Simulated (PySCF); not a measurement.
## Electric field gradients and quadrupole coupling constants

Se(OMe)2, C2H6O2Se.
Cartesian coordinates in Å at the PBE0-D3(BJ)/def2-SVP level; atoms count from 1:
```
atom  x, y, z in Å
Se1    0.0514    0.4204   -1.5568
O2     1.1002    0.9288   -0.1965
C3     2.0483   -0.0210    0.2433
H4     1.5592   -0.9143    0.6664
H5     2.6407    0.4678    1.0316
H6     2.7234   -0.3387   -0.5700
O7    -1.0603   -0.6973   -0.7061
C8    -2.0400   -0.0903    0.1109
H9    -1.5818    0.4730    0.9409
H10   -2.6505   -0.9050    0.5290
H11   -2.6924    0.5912   -0.4618
```

Field gradients from the PBE0/pcSseg-1 density (PySCF, non-relativistic), principal values in atomic units, ordered |Vxx| ≤ |Vyy| ≤ |Vzz|:

```
atom      Vxx      Vyy     Vzz
  O2  -0.1618  -1.6973  1.8591
  O7  -0.1577  -1.7009  1.8586
```

Question: Find the asymmetry η = (Vxx − Vyy)/Vzz and the couplings χ = eQV/h (234.96 MHz × Q in barn × V in au), with Q(17O) = −0.0256 b.

Answer: 
| atom | environment | nucleus | η | χzz (MHz) | χxx (MHz) | χyy (MHz) |
| --- | --- | --- | --- | --- | --- | --- |
| O2 | oxygen bonded to C and Se | 17O | 0.83 | -11.18 | 0.97 | 10.21 |
| O7 | oxygen bonded to C and Se | 17O | 0.83 | -11.18 | 0.95 | 10.23 |

The tensor is traceless: Vxx + Vyy + Vzz = 0.

Question: What is Vzz at O2 in SI units (1 au = 9.71736 × 10²¹ V/m²)?

Answer: 1.8591 au = 18.066 × 10²¹ V/m².

Question: What couplings would deuterons (Q(2H) = 0.00286 b) have in place of the hydrogens, at this geometry?

Answer: 
| atom | bonded to | bond length (Å) | Vzz (au) | η | χzz (kHz) |
| --- | --- | --- | --- | --- | --- |
| H4 | C3 | 1.103 | 0.2771 | 0.09 | 186 |
| H5 | C3 | 1.101 | 0.2848 | 0.07 | 191 |
| H6 | C3 | 1.104 | 0.2773 | 0.09 | 186 |
| H9 | C8 | 1.103 | 0.2769 | 0.09 | 186 |
| H10 | C8 | 1.101 | 0.2849 | 0.07 | 191 |
| H11 | C8 | 1.104 | 0.2774 | 0.09 | 186 |

The structure is a single PBE0-D3(BJ)/def2-SVP conformer in the gas phase; no vibrational or solvent corrections. The calculation is non-relativistic, for selenium too. A larger basis could move these couplings by a tenth or more.

Cost: the PBE0/pcSseg-1 NMR shielding run behind this (11 atoms in its input) needed 15 s of wall time on one thread of Arm Neoverse V1, with a peak memory of 0.8 GiB. The host was shared, so the time is rough.
